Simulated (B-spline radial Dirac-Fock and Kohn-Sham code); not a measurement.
Model: relaxed Dirac-Fock hole states (ΔSCF) with Breit and QED corrections and a finite nucleus. Program: a radial atomic solver. Free atoms and ions in their tabulated ground configurations, energies from the vacuum level.

Question: Order these levels by binding energy, lowest first.
A. Ge²⁺ 1s
B. Pa⁴⁺ 2p3/2
C. Lu³⁺ 2p3/2
D. Lr⁵⁺ 2p3/2
E. Ra⁵⁺ 2s
F. Yb⁶⁺ 2p1/2

Answer: C (9281.2 eV), F (10079.4 eV), A (11134.6 eV), B (16776.5 eV), E (19300.7 eV), D (22432.3 eV).

Values without a named source are computed, but for edge energies of neutral atoms, which are taken from tables.
